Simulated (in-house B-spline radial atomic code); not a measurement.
Whole-atom quantities along the 70-electron series, configuration 1s2 2s2 2p6 3s2 3p6 3d10 4s2 4p6 4d10 4f14 5s2 5p6 5d3/2(2). Breit and QED terms are first order and not part of the total energy; the density at the nucleus is averaged over the nuclear charge. Computed with an all-electron radial atomic-structure program (B-spline basis): Dirac-Hartree-Fock, jj configuration that fills j = l - 1/2 first, finite nuclei.

| ion | Z | E/Z² (Eh) | Σ<r²> (bohr²) | n(0)/Z³ (bohr⁻³) | Lamb diamagnetic shielding (ppm) | repulsion over attraction | Breit energy (eV) | self-energy (eV) | vacuum polarisation (eV) |
| --- | --- | --- | --- | --- | --- | --- | --- | --- | --- |
| Hf2+ | 72 | -2.9105 | 39.771 | 2.985 | 9256.17 | 0.14884 | 417.01 | 343.15 | -60.097 |
| Ta3+ | 73 | ? | ? | ? | ? | ? | ? | ? | ? |
| W4+ | 74 | -2.9498 | 30.979 | 3.226 | 9652.72 | 0.14661 | 458.79 | 381.1 | -68.685 |
| Re5+ | 75 | -2.9694 | 28.134 | 3.3574 | 9853.13 | 0.14539 | 480.83 | 401.37 | -73.387 |
| Os6+ | 76 | -2.9888 | 25.801 | 3.4869 | 10055.2 | 0.14412 | 503.64 | 422.53 | -78.37 |
| Ir7+ | 77 | -3.0082 | 23.829 | 3.636 | 10259.2 | 0.14282 | 527.27 | 444.63 | -83.681 |
| Pt8+ | 78 | -3.0275 | 22.129 | 3.7848 | 10465.1 | 0.1415 | 551.71 | 467.71 | -89.311 |
| Au9+ | 79 | -3.0467 | 20.643 | 3.9455 | 10673.1 | 0.14015 | 577 | 491.82 | -95.297 |
| Hg10+ | 80 | -3.0659 | 19.328 | 4.1097 | 10883.3 | 0.13879 | 603.16 | 517 | -101.65 |
| Tl11+ | 81 | ? | ? | ? | ? | ? | ? | ? | ? |
| Pb12+ | 82 | -3.1041 | 17.101 | 4.472 | 11310.9 | 0.13602 | 658.15 | 570.75 | -115.58 |
| Bi13+ | 83 | ? | ? | ? | ? | ? | ? | ? | ? |
| Po14+ | 84 | -3.1421 | 15.281 | 4.866 | 11748.7 | 0.13323 | 716.88 | 629.35 | -131.29 |
| At15+ | 85 | -3.1611 | 14.489 | 5.1029 | 11972 | 0.13183 | 747.72 | 660.6 | -139.94 |
| Rn16+ | 86 | -3.18 | 13.762 | 5.2742 | 12197.6 | 0.13043 | 779.53 | 693.19 | -148.97 |
| Fr17+ | 87 | -3.1989 | 13.093 | 5.5232 | 12426.8 | 0.12903 | 812.42 | 727.24 | -158.72 |
| Ra18+ | 88 | -3.2178 | 12.475 | 5.7757 | 12659.2 | 0.12763 | 846.36 | 762.8 | -169.06 |
| Ac19+ | 89 | -3.2368 | 11.902 | 6.0859 | 12895.3 | 0.12622 | 881.43 | 799.97 | -180.16 |
| Th20+ | 90 | -3.2557 | 11.37 | 6.3185 | 13134.2 | 0.12483 | 917.57 | 838.78 | -191.74 |
| Pa21+ | 91 | -3.2748 | 10.874 | 6.6883 | 13378 | 0.12342 | 954.95 | 879.38 | -204.39 |
| U22+ | 92 | -3.2937 | 10.412 | 6.92 | 13624.1 | 0.12203 | 993.42 | 921.78 | -217.41 |
| Np23+ | 93 | -3.3129 | 9.979 | 7.3562 | 13876.2 | 0.12063 | 1033.25 | 966.21 | -231.83 |

Task: Fill in the row of Ta3+.

Result: E/Z² (Eh): -2.9302; Σ<r²> (bohr²): 34.621; n(0)/Z³ (bohr⁻³): 3.1035; Lamb diamagnetic shielding (ppm): 9453.82; repulsion over attraction: 0.14777; Breit energy (eV): 437.53; self-energy (eV): 361.71; vacuum polarisation (eV): -64.262.

Task: Fill in the row of Tl11+.

Result: E/Z² (Eh): -3.085; Σ<r²> (bohr²): 18.156; n(0)/Z³ (bohr⁻³): 4.2883; Lamb diamagnetic shielding (ppm): 11095.9; repulsion over attraction: 0.13741; Breit energy (eV): 630.2; self-energy (eV): 543.29; vacuum polarisation (eV): -108.41.

Task: Fill in the row of Bi13+.

Result: E/Z² (Eh): -3.1231; Σ<r²> (bohr²): 16.148; n(0)/Z³ (bohr⁻³): 4.6678; Lamb diamagnetic shielding (ppm): 11528.5; repulsion over attraction: 0.13463; Breit energy (eV): 687.04; self-energy (eV): 599.42; vacuum polarisation (eV): -123.2.

Task: With what power of Z does the column «Σ<r²> (bohr²)» change over this range?

Result: A fit of the logarithm of its size against log Z from Z = 72 to 93 has slope -5.13. Unscreened non-relativistic hydrogenic orbitals would give -2.

Run times: 22 timed runs behind this took 0.74 to 2.4 s of wall time each (median 1.2 s), on one thread (processor not recorded).
